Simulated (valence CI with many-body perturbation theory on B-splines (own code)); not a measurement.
# Sensitivity of CI+MBPT for Os⁴³⁺

Computed by relativistic CI+MBPT: five valence electrons over a frozen Dirac-Fock core [Ar] 3d10, radial functions for each j: 6 s, 6 p, 5 d, 3 f, 1 g, with the one-electron correlation potential Σ1, the two-electron term Σ2, the three-electron term Σ3, Breit, model QED; selected CI, second order for the rest, scaled by the run's own slope (own B-spline code, finite nucleus).

The last digits are not significant, and no measured levels were compared; by estimate large intervals hold to a few tenths of a per cent, small ones and those within an open d or f shell to about a per cent. Among the levels kept, up to 370 cm⁻¹ of a level comes from second order outside the variational space, and about a tenth of that is noise between levels of different J, which matters for small intervals.

The reference run has the lowest level (4s^2 4p1/2^2 4p3/2) J=3/2 and an ionisation energy of 2170.38 eV. Its largest variational space holds 10000 state functions.

Levels are named by their leading jj configuration (3d3/2^4 stands for four electrons in 3d with j = 3/2), which in mixed levels can hold well under half, so a name can repeat and another be missing. Letters in brackets count levels of one name in rising energy.

Changed runs:
A. Breit term on → off; QED terms on → off
B. highest l with Σ1, explicit Σ2 and valence Breit (higher l get mean screening factors) 3 → 1; box radius (bohr) 2.6047 → 2.42
C. hole-hole ladder in Σ2 on → off
D. start configuration 4s2 4p3 → 4s2 4p4 (bad on purpose)

Excitation energies of the reference run in cm⁻¹, and shifts in cm⁻¹:

| Level | Reference | A | B | C |
| --- | --- | --- | --- | --- |
| (4s^2 4p1/2 4p3/2^2) J=3/2 | 835059 | +8967 | +119 | -82 |
| (4s^2 4p1/2 4p3/2^2) J=5/2 | 880950 | +9475 | +129 | -39 |
| (4s^2 4p1/2 4p3/2^2) J=1/2 | 938655 | +8833 | -154 | +26 |
| (4s^2 4p1/2^2 4d3/2) J=3/2 | 1299220 | +5267 | -51286 | -25 |
| (4s^2 4p1/2^2 4d5/2) J=5/2 | 1525420 | +9458 | -47222 | -49 |
| (4s 4p1/2^2 4p3/2^2) J=5/2 | 1686060 | +11554 | -7758 | -52 |
| (4s^2 4p3/2^3) J=3/2 | 1782030 | +17948 | -24 | -45 |
| (4s 4p1/2^2 4p3/2^2) J=1/2 | 1794250 | +11540 | -2166 | +29 |
| (4s 4p1/2^2 4p3/2^2) J=3/2 | 1810710 | +11831 | -4225 | -0.7 |
| (4s^2 4p1/2 4p3/2 4d3/2) J=5/2 [a] | 2129260 | +14752 | -50927 | -104 |
| (4s^2 4p1/2 4p3/2 4d3/2) J=3/2 [a] | 2132370 | +14499 | -50628 | -109 |
| (4s^2 4p1/2 4p3/2 4d3/2) J=1/2 [a] | 2134520 | +14106 | -52050 | -107 |
| Ionisation energy (eV) | 2170.38 | +1.75 | -0.033 | -0.034 |

Run D: It gave no result: the electrons of core and valence do not add up to the charge. The program said: "core and valence hold 34 electrons, the ion has 33".

Timing: 4 of the runs behind this needed 26 to 38 s of wall time each, on one thread of Arm Neoverse V1. The hosts were shared with other jobs.
